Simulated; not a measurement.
The numbers below are computed, except where a source is named.
The seaborgium ion Sg+ inside a hard spherical wall (all orbitals vanish at R), configuration held at [Rn] 5f14 6d3 7s2 and not refilled when levels cross. Code: a radial shooting solver on a logarithmic mesh with Libxc functionals. Model: scalar-relativistic Kohn-Sham, LDA (Slater exchange, VWN5 correlation), spin-polarised, spherical densities, point nucleus; open shells are filled with parallel spins first (spin-orbit coupling, left out, can overturn this in heavy ions). Eigenvalues in eV for spin up, with the zero of energy where the potential of the charges vanishes at infinity; a dash marks a level that is unbound or too diffuse for the functional's potential to be trusted. A positive occupied level is held by the wall or, in an anion where self-interaction has pushed it up, behind a barrier. The pressure on the wall is -dE/dV.

| R (bohr) | E (hartree) | kinetic (hartree) | e(6p) | e(5f) | e(7s) | e(6d) | e(7p, empty) | e(7d, empty) | pressure (GPa) |
|---|---|---|---|---|---|---|---|---|---|
| free | -40514.5550 | 51859.508 | -50.106 | -39.039 | -15.060 | -12.715 | -7.262 | -2.154 | 0 |
| 10 | -40514.5550 | 51859.509 | -50.105 | -39.038 | -15.059 | -12.714 | -7.247 | -1.498 | 0.000733 |
| 8 | -40514.5544 | 51859.517 | -50.074 | -39.006 | -15.034 | -12.686 | -7.111 | -0.252 | 0.0384 |
| 7 | -40514.5516 | 51859.549 | -49.970 | -38.897 | -14.944 | -12.594 | -6.795 | 1.263 | 0.270 |
| 6 | -40514.5374 | 51859.682 | -49.599 | -38.505 | -14.593 | -12.257 | -5.857 | 4.323 | 1.86 |
| 4 | -40514.1267 | 51862.108 | -45.377 | -33.840 | -8.658 | -7.791 | 5.622 | 27.353 | 101 |
| 3 | -40512.2099 | 51871.264 | -36.660 | -23.881 | 10.911 | 3.977 | 37.181 | 74.651 | 1120 |

Run times: 7 timed runs behind this needed 0.37 to 0.41 s of wall time each (median 0.38 s), on one thread (processor not recorded).
